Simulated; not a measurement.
All-electron atom: Te IV in [Kr] 4d10 5s1 5p1 6s1 (not the ground configuration). Calculated with a radial shooting solver on a logarithmic mesh with Libxc functionals: Dirac Kohn-Sham, exchange-only PBE, spin-unpolarised, spherical densities, point nucleus; open shells fill j = l - 1/2 first.

Unscreened Slater integrals over Kohn-Sham orbitals (hartree). Large and small components are both included. Empty in this configuration: 5p3/2.

integral            value
F0(6s1/2,6s1/2)   0.22456
F0(6s1/2,5p1/2)   0.27044
G1(6s1/2,5p1/2)  0.027769
F0(6s1/2,5s1/2)   0.27605
G0(6s1/2,5s1/2)  0.017328
F0(6s1/2,4d5/2)   0.29750
G2(6s1/2,4d5/2)  0.014015
F0(6s1/2,5p3/2)   0.26888
G1(6s1/2,5p3/2)  0.029876
F0(5p1/2,5p1/2)   0.42174
F0(5p1/2,5s1/2)   0.44585
G1(5p1/2,5s1/2)   0.30368
F0(5p1/2,4d5/2)   0.52073
G3(5p1/2,4d5/2)  0.049943
F0(5p1/2,5p3/2)   0.41502
G2(5p1/2,5p3/2)   0.22511
F0(5s1/2,5s1/2)   0.47613
F0(5s1/2,4d5/2)   0.57684
G2(5s1/2,4d5/2)  0.077767
F0(5s1/2,5p3/2)   0.43751
G1(5s1/2,5p3/2)   0.29043
F0(4d5/2,4d5/2)   0.93473
F2(4d5/2,4d5/2)   0.47286
F4(4d5/2,4d5/2)   0.31329
F0(4d5/2,5p3/2)   0.50657
F2(4d5/2,5p3/2)   0.14858
G1(4d5/2,5p3/2)  0.048355
G3(4d5/2,5p3/2)  0.045118
F0(5p3/2,5p3/2)   0.40872
F2(5p3/2,5p3/2)   0.22258

Time and hardware: the run behind this took 0.15 s of wall time on one thread (processor not recorded).
